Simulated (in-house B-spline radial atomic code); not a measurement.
Inner levels of livermorium as electrons are removed. A shift is the extra binding of the orbital against the neutral atom ([Rn] 5f14 6d10 7s2 7p1/2(2) 7p3/2(2)). The density at the nucleus is averaged over the nuclear charge. Computed with a B-spline radial code for spherical atoms: Dirac-Hartree-Fock, jj configuration that fills j = l - 1/2 first, finite nuclei.

For ions that NIST doesn't list, the configuration is carried over from the isoelectronic series.

A number in brackets counts the electrons of a j subshell.

```json
{"ion": "Lv37+", "configuration": "[Xe] 4f14 5d10 5f5/2(1)", "shift of 3p1/2 (eV)": "1170.69", "shift of 3p3/2 (eV)": "1165.19", "shift of 1s1/2 (eV)": "1177.39", "radius of 3p1/2 (bohr)": "0.091992", "radius of 3p3/2 (bohr)": "0.11701", "radius of 1s1/2 (bohr)": "0.0091517", "Σ<r²> (bohr²)": "7.3913", "change of density at nucleus (bohr⁻³)": "-33601.8"}
{"ion": "Lv38+", "configuration": "[Xe] 4f14 5d10", "shift of 3p1/2 (eV)": "1226.1", "shift of 3p3/2 (eV)": "1220.57", "shift of 1s1/2 (eV)": "1231.9", "radius of 3p1/2 (bohr)": "0.091986", "radius of 3p3/2 (bohr)": "0.117", "radius of 1s1/2 (bohr)": "0.0091517", "Σ<r²> (bohr²)": "7.0249", "change of density at nucleus (bohr⁻³)": "-31722.6"}
{"ion": "Lv39+", "configuration": "[Xe] 4f14 5d3/2(4) 5d5/2(5)", "shift of 3p1/2 (eV)": "1284.07", "shift of 3p3/2 (eV)": "1277.54", "shift of 1s1/2 (eV)": "1291.96", "radius of 3p1/2 (bohr)": "0.091976", "radius of 3p3/2 (bohr)": "0.11697", "radius of 1s1/2 (bohr)": "0.0091517", "Σ<r²> (bohr²)": "6.6855", "change of density at nucleus (bohr⁻³)": "-29052.6"}
{"ion": "Lv40+", "configuration": "[Xe] 4f14 5d3/2(4) 5d5/2(4)", "shift of 3p1/2 (eV)": "?", "shift of 3p3/2 (eV)": "?", "shift of 1s1/2 (eV)": "?", "radius of 3p1/2 (bohr)": "?", "radius of 3p3/2 (bohr)": "?", "radius of 1s1/2 (bohr)": "?", "Σ<r²> (bohr²)": "?", "change of density at nucleus (bohr⁻³)": "?"}
{"ion": "Lv41+", "configuration": "[Xe] 4f14 5d3/2(4) 5d5/2(3)", "shift of 3p1/2 (eV)": "1402.03", "shift of 3p3/2 (eV)": "1393.39", "shift of 1s1/2 (eV)": "1414.33", "radius of 3p1/2 (bohr)": "0.091955", "radius of 3p3/2 (bohr)": "0.11693", "radius of 1s1/2 (bohr)": "0.0091518", "Σ<r²> (bohr²)": "6.0275", "change of density at nucleus (bohr⁻³)": "-23522.6"}
{"ion": "Lv42+", "configuration": "[Xe] 4f14 5d3/2(4) 5d5/2(2)", "shift of 3p1/2 (eV)": "1462.01", "shift of 3p3/2 (eV)": "1452.26", "shift of 1s1/2 (eV)": "1476.64", "radius of 3p1/2 (bohr)": "0.091943", "radius of 3p3/2 (bohr)": "0.11691", "radius of 1s1/2 (bohr)": "0.0091518", "Σ<r²> (bohr²)": "5.7085", "change of density at nucleus (bohr⁻³)": "-20664.7"}
{"ion": "Lv43+", "configuration": "[Xe] 4f14 5d3/2(4) 5d5/2(1)", "shift of 3p1/2 (eV)": "1522.65", "shift of 3p3/2 (eV)": "1511.75", "shift of 1s1/2 (eV)": "1539.7", "radius of 3p1/2 (bohr)": "0.091932", "radius of 3p3/2 (bohr)": "0.11689", "radius of 1s1/2 (bohr)": "0.0091518", "Σ<r²> (bohr²)": "5.3959", "change of density at nucleus (bohr⁻³)": "-17744"}
{"ion": "Lv44+", "configuration": "[Xe] 4f14 5d3/2(4)", "shift of 3p1/2 (eV)": "?", "shift of 3p3/2 (eV)": "?", "shift of 1s1/2 (eV)": "?", "radius of 3p1/2 (bohr)": "?", "radius of 3p3/2 (bohr)": "?", "radius of 1s1/2 (bohr)": "?", "Σ<r²> (bohr²)": "?", "change of density at nucleus (bohr⁻³)": "?"}
{"ion": "Lv45+", "configuration": "[Xe] 4f14 5d3/2(3)", "shift of 3p1/2 (eV)": "?", "shift of 3p3/2 (eV)": "?", "shift of 1s1/2 (eV)": "?", "radius of 3p1/2 (bohr)": "?", "radius of 3p3/2 (bohr)": "?", "radius of 1s1/2 (bohr)": "?", "Σ<r²> (bohr²)": "?", "change of density at nucleus (bohr⁻³)": "?"}
{"ion": "Lv46+", "configuration": "[Xe] 4f14 5d3/2(2)", "shift of 3p1/2 (eV)": "1711.48", "shift of 3p3/2 (eV)": "1697.56", "shift of 1s1/2 (eV)": "1738.95", "radius of 3p1/2 (bohr)": "0.091894", "radius of 3p3/2 (bohr)": "0.11681", "radius of 1s1/2 (bohr)": "0.0091518", "Σ<r²> (bohr²)": "4.525", "change of density at nucleus (bohr⁻³)": "-7847.6"}
{"ion": "Lv47+", "configuration": "[Xe] 4f14 5d3/2(1)", "shift of 3p1/2 (eV)": "1776.25", "shift of 3p3/2 (eV)": "1761.36", "shift of 1s1/2 (eV)": "1807.86", "radius of 3p1/2 (bohr)": "0.09188", "radius of 3p3/2 (bohr)": "0.11679", "radius of 1s1/2 (bohr)": "0.0091518", "Σ<r²> (bohr²)": "4.2509", "change of density at nucleus (bohr⁻³)": "-4289.1"}
{"ion": "Lv48+", "configuration": "[Xe] 4f14", "shift of 3p1/2 (eV)": "1841.68", "shift of 3p3/2 (eV)": "1825.79", "shift of 1s1/2 (eV)": "1877.55", "radius of 3p1/2 (bohr)": "0.091866", "radius of 3p3/2 (bohr)": "0.11676", "radius of 1s1/2 (bohr)": "0.0091518", "Σ<r²> (bohr²)": "3.982", "change of density at nucleus (bohr⁻³)": "-664.9"}
{"ion": "Lv49+", "configuration": "[Kr] 4d10 4f14 5s2 5p1/2(2) 5p3/2(3)", "shift of 3p1/2 (eV)": "1907.82", "shift of 3p3/2 (eV)": "1890.18", "shift of 1s1/2 (eV)": "1950.65", "radius of 3p1/2 (bohr)": "0.091852", "radius of 3p3/2 (bohr)": "0.11675", "radius of 1s1/2 (bohr)": "0.0091518", "Σ<r²> (bohr²)": "3.7248", "change of density at nucleus (bohr⁻³)": "3790.7"}
{"ion": "Lv50+", "configuration": "[Kr] 4d10 4f14 5s2 5p1/2(2) 5p3/2(2)", "shift of 3p1/2 (eV)": "1974.51", "shift of 3p3/2 (eV)": "1955.09", "shift of 1s1/2 (eV)": "2024.48", "radius of 3p1/2 (bohr)": "0.091838", "radius of 3p3/2 (bohr)": "0.11674", "radius of 1s1/2 (bohr)": "0.0091517", "Σ<r²> (bohr²)": "3.4716", "change of density at nucleus (bohr⁻³)": "8313.8"}
{"ion": "Lv51+", "configuration": "[Kr] 4d10 4f14 5s2 5p1/2(2) 5p3/2(1)", "shift of 3p1/2 (eV)": "2041.76", "shift of 3p3/2 (eV)": "2020.52", "shift of 1s1/2 (eV)": "2099.02", "radius of 3p1/2 (bohr)": "0.091824", "radius of 3p3/2 (bohr)": "0.11672", "radius of 1s1/2 (bohr)": "0.0091517", "Σ<r²> (bohr²)": "3.2224", "change of density at nucleus (bohr⁻³)": "12907.8"}
{"ion": "Lv52+", "configuration": "[Kr] 4d10 4f14 5s2 5p1/2(2)", "shift of 3p1/2 (eV)": "2109.57", "shift of 3p3/2 (eV)": "2086.46", "shift of 1s1/2 (eV)": "2174.28", "radius of 3p1/2 (bohr)": "0.09181", "radius of 3p3/2 (bohr)": "0.1167", "radius of 1s1/2 (bohr)": "0.0091516", "Σ<r²> (bohr²)": "2.977", "change of density at nucleus (bohr⁻³)": "17569.1"}
{"ion": "Lv53+", "configuration": "[Kr] 4d10 4f14 5s2 5p1/2(1)", "shift of 3p1/2 (eV)": "2184.8", "shift of 3p3/2 (eV)": "2161.51", "shift of 1s1/2 (eV)": "2265.72", "radius of 3p1/2 (bohr)": "0.091805", "radius of 3p3/2 (bohr)": "0.11667", "radius of 1s1/2 (bohr)": "0.0091514", "Σ<r²> (bohr²)": "2.789", "change of density at nucleus (bohr⁻³)": "-1548.4"}
{"ion": "Lv54+", "configuration": "[Kr] 4d10 4f14 5s2", "shift of 3p1/2 (eV)": "2260.63", "shift of 3p3/2 (eV)": "2237.14", "shift of 1s1/2 (eV)": "2358.1", "radius of 3p1/2 (bohr)": "0.091797", "radius of 3p3/2 (bohr)": "0.11663", "radius of 1s1/2 (bohr)": "0.0091512", "Σ<r²> (bohr²)": "2.604", "change of density at nucleus (bohr⁻³)": "-21102.8"}
```

(1) Fill in the row of Lv40+.

(2) Fill in the row of Lv44+.

(3) Fill in the row of Lv45+.

Results:

(1) shift of 3p1/2 (eV): 1342.72; shift of 3p3/2 (eV): 1335.15; shift of 1s1/2 (eV): 1352.77; radius of 3p1/2 (bohr): 0.091966; radius of 3p3/2 (bohr): 0.11695; radius of 1s1/2 (bohr): 0.0091517; Σ<r²> (bohr²): 6.3531; change of density at nucleus (bohr⁻³): -26317.2.

(2) shift of 3p1/2 (eV): 1583.94; shift of 3p3/2 (eV): 1571.87; shift of 1s1/2 (eV): 1603.5; radius of 3p1/2 (bohr): 0.09192; radius of 3p3/2 (bohr): 0.11686; radius of 1s1/2 (bohr): 0.0091518; Σ<r²> (bohr²): 5.0894; change of density at nucleus (bohr⁻³): -14762.

(3) shift of 3p1/2 (eV): 1647.38; shift of 3p3/2 (eV): 1634.4; shift of 1s1/2 (eV): 1670.83; radius of 3p1/2 (bohr): 0.091907; radius of 3p3/2 (bohr): 0.11684; radius of 1s1/2 (bohr): 0.0091518; Σ<r²> (bohr²): 4.8044; change of density at nucleus (bohr⁻³): -11338.6.

Run times: 19 timed runs behind this took 0.62 to 1.8 s of wall time each (median 1.1 s), on one thread (processor not recorded).
